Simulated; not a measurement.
The nuclear charge of the fermium ion Fm2+ is varied continuously with 98 electrons held in [Rn] 5f12. Method: scalar-relativistic Kohn-Sham, LDA (Slater exchange, Perdew-Wang correlation), spin-polarised, spherical densities, point nucleus; open shells are filled with parallel spins first (spin-orbit coupling, left out, can overturn this in heavy ions); computed with a radial shooting solver on a logarithmic mesh with Libxc functionals. By the Hellmann-Feynman theorem dE/dZ = E(electron-nucleus)/Z, the electronic potential at the nucleus. The scalar-relativistic energy here is not variational (the density holds large components alone), so the two differ by a part that grows with Z.

Z      E (hartree)  E(electron-nucleus)/Z (hartree)  HOMO  e(HOMO) (eV)  <r> HOMO (bohr)
99.5   -34263.1516                         -887.273    5f       -12.304            1.167
100    -34716.1547                         -895.464    5f       -19.388            1.115
100.5  -35173.4433                         -903.718    5f       -27.131            1.073
101    -35635.0548                         -912.041    5f       -35.447            1.037

The central difference of E at Z = 100 is -910.292 hartree, to compare with the third column; the second derivative is -17.1 hartree.

Time and hardware: 4 timed runs behind this took 0.48 to 0.51 s of wall time each, on one thread (processor not recorded).
